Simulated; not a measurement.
The numbers below are computed, except where a source is named.
Ba+, configuration [Xe] 6s0.5 5d0.5 (fractional occupations, a model configuration).

Code: a radial shooting solver on a logarithmic mesh with Libxc functionals. Model: non-relativistic Kohn-Sham, BLYP, spin-polarised, spherical densities, point nucleus; open shells are filled with parallel spins first (spin-orbit coupling, left out, can overturn this in heavy ions); relativity is left out, which matters for an element this heavy.

Energy parts (hartree):
total: -7886.2066
kinetic: 7883.8415
electron-nucleus: -18667.5394
Hartree: 3089.3541
exchange-correlation: -191.8628

Orbitals (lengths in bohr, moments of r in powers of bohr; <r^-3> diverges for s and p1/2):
orbital	occ.	eigenvalue (hartree)	<r^-3>
1s up	1	-1307.382	-
1s down	1	-1307.382	-
2s up	1	-201.1825	-
2s down	1	-201.1820	-
2p up	3	-189.8542	5839
2p down	3	-189.8538	5839
3s up	1	-42.55482	-
3s down	1	-42.55448	-
3p up	3	-37.70761	1123
3p down	3	-37.70725	1123
3d up	5	-28.68035	185.4
3d down	5	-28.67989	185.4
4s up	1	-8.42899	-
4s down	1	-8.42809	-
4p up	3	-6.66024	234.5
4p down	3	-6.65934	234.5
4d up	5	-3.58460	31.38
4d down	5	-3.58361	31.39
5s up	1	-1.31048	-
5s down	1	-1.30409	-
5p up	3	-0.85427	31.81
5p down	3	-0.84613	32.08
6s up	0.5	-0.25921	-
5d up	0.5	-0.25523	1.849
5d down	0	-0.24289	1.882
6p up	0	-0.17534	3.570

The highest occupied level is 5d up at -6.945 eV. Spin moment in Bohr magnetons: 1. The electron density at the nucleus is 1.243e+05 e/bohr^3. Summed over all electrons, <r^2> = 63.13 bohr^2, which gives a Langevin (diamagnetic) susceptibility term of -50 x 10^-6 cm^3/mol. The density falls to 0.001 e/bohr^3 at r = 4.49 bohr. Virial ratio -V/T = 2.00030.

Timing: the calculation behind this took 0.3 s (wall time) on one thread (processor not recorded).
